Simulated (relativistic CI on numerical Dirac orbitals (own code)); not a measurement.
These numbers are calculated, not measured: Dirac-Coulomb-Breit CI, KLI orbitals optimised for each configuration, model QED (radiative potential, 1s self-energy scaled to tabulated hydrogen-like ionisation energies up to Z = 110 and extrapolated), unscaled Slater integrals (own radial code, finite nucleus).

The strongest absorption lines from the ground level of an ion, among the configurations computed and to levels below about 50300 eV (vacuum wavelength in Å, gf): 0.2557 (0.18), 0.2660 (0.0066), 0.3102 (0.053), 0.3130 (0.69), 0.3480 (0.28), 0.3539 (0.022), 0.4170 (4.7e-05), 0.8177 (0.67).

Problem. Which ion is it?
A. Es⁹³⁺
B. Ts¹¹¹⁺
C. Ts¹¹³⁺
D. Ts¹⁰⁹⁺

Solution. B. Ts¹¹¹⁺ has 6 electrons and the ground level 2s2 2p2 3P_0; the strongest line goes to 2s2 2p 3d 3D°_1. The pattern of lines fixes the number of electrons, and along that sequence the line energies rise steadily with the charge (about as its square where n changes within one kind of shell, about linearly where n is kept but much faster in heavy ions where fine structure, which grows about as Z⁴, sets the gap, and irregularly where shells cross), which fixes Z. Configurations outside the model, such as inner-shell arrays, can give stronger lines. At this charge energies of transitions that change n are usually good to better than 1 %, and those within a shell (Δn = 0) to a few per cent.

LS names give the leading component of a level, which can be under half, so a name can repeat, a term be missing and a line seem to break the LS rules.

Timing: the calculation behind this took 0.83 s on one thread (processor not recorded).
